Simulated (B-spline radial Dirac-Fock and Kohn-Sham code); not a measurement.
Z = 118 (oganesson), transition energy 1000 keV. The computed values come from an atomic code on a B-spline grid: a Dirac-Hartree-Slater potential of the neutral atom with a Latter tail (no hole, which puts coefficients of high multipoles low close above an edge), finite nucleus with surface currents. Subshells that would emit electrons below 1 keV are left out.

Question: A pure transition shows α(K) = 0.604, L1/L2 = 2.75 and L1/L3 = 18.0. What is its multipolarity?
A. M2
B. E3
C. M1
D. M3
E. E1
F. M4
G. E2
H. E4

Answer: D. For comparison, α(K), L1/L2, L1/L3 are E1 0.00778, 3.02, 20.0; E2 0.0332, 0.932, 18.5; E3 0.0692, 0.638, 19.5; E4 0.116, 0.513, 16.0; M1 0.291, 3.47, 875; M2 0.478, 3.40, 92.2; M4 0.775, 2.29, 7.22.
